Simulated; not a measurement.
Consider the redistribution: `O[Si]1([SeH])CN1` + `ClC[SiH2]Cl` → `ClC[SiH2][SeH]` + `O[Si]1(Cl)CN1`.

Calculated with an electronic-structure code (gas phase, PBE0-D4/def2-TZVP geometries, no zero-point term in ΔE). CCSD(T)/CBS is the MP2 limit (def2-TZVPP, def2-QZVPP) plus CCSD(T) − MP2 in def2-TZVPP, frozen cores. DFT in def2-TZVPP. B3LYP here is the variant with VWN-RPA as its local correlation; programs differ in this. For Se outer-core shells are correlated without core-valence functions, which leaves a few kJ/mol of doubt a bond. Scalar relativity is left out up to krypton. Each species was taken in one conformer, which may not be the lowest.

`O[Si]1([SeH])CN1`:

Cartesian coordinates in Å:
```
O 0.769 -1.804 -0.519
Si 0.042 -0.494 0.137
Se -0.623 -1.057 2.222
C -0.661 0.726 -1.006
N 0.507 1.103 -0.111
H 1.319 -2.336 0.060
H -0.658 0.355 2.619
H -0.431 0.596 -2.065
H -1.560 1.315 -0.842
H 1.296 1.596 -0.495
```

`ClC[SiH2]Cl`:

Cartesian coordinates in Å:
```
Cl -2.183 0.381 0.399
C -0.599 0.677 -0.371
Si 0.574 -0.609 0.322
Cl 2.428 -0.326 -0.526
H -0.291 1.695 -0.132
H -0.725 0.589 -1.450
H 0.696 -0.442 1.786
H 0.099 -1.965 -0.029
```

`ClC[SiH2][SeH]`:

Z-matrix (Å, degrees):
```
C
Si 1 1.880
Cl 1 1.787 2 108.2
H 1 1.090 2 111.7 3 118.9
H 1 1.090 2 112.2 3 -118.9
Se 2 2.281 1 110.9 3 -179.1
H 2 1.481 1 109.5 3 -63.4
H 2 1.482 1 109.0 3 58.4
H 6 1.469 2 93.0 1 -71.9
```

`O[Si]1(Cl)CN1`:

```xyz
9

O     0.430    0.229    1.983
Si   -0.261    0.027    0.529
Cl   -2.253   -0.350    0.823
C     0.526   -0.548   -0.995
N     0.275    0.938   -0.756
H    -0.100    0.014    2.752
H     1.577   -0.806   -1.101
H    -0.103   -1.026   -1.747
H    -0.092    1.523   -1.487
```

| level | ΔE (kJ/mol) |
| --- | --- |
| B3LYP-D4 | -1.4 |
| ωB97M-V | -1.5 |
| PBE0 | -2.1 |
| B3LYP | -1.7 |
| SCS-MP2/def2-TZVPP | -0.5 |
| CCSD(T)/def2-TZVPP | -1.3 |
| HF/def2-QZVPP | -3.0 |
| MP2/def2-QZVPP | -0.8 |

(1) What does CCSD(T)/CBS give? (Best estimate.)

Largest T1 diagnostic among the species: 0.011.

Results:

(1) Computed: -1.9 kJ/mol. The listed levels differ from it by 0.5, 0.4, -0.2, 0.2, 1.4, 0.6, -1.1, 1.1 kJ/mol.

CCSD(T)/CBS has its own doubt, a few kJ/mol and more with outer-core shells, so smaller differences from it don't rank the levels.

Wall-clock times of runs on species here (8 to 10 atoms): PBE0-D4/def2-TZVPP single point (4 runs), 2.2 to 7.5 s each on 2 to 4 threads; B3LYP-D4/def2-TZVPP single point (4 runs), 3.3 to 11 s each on 2 to 4 threads; B97M-V/def2-TZVPP single point, 16 s on 2 threads; MP2/def2-QZVPP single point (4 runs), 13 to 39 s each on 2 to 4 threads; CCSD(T)/def2-TZVPP single point (4 runs), 84 s to 4.5 min each on 2 to 4 threads; PBE0-D4/def2-TZVP vibrational analysis, 4 min on 2 threads. They ran on various Arm Neoverse and Intel Xeon processors. The hosts were shared, so the times are rough. The program was a development build.
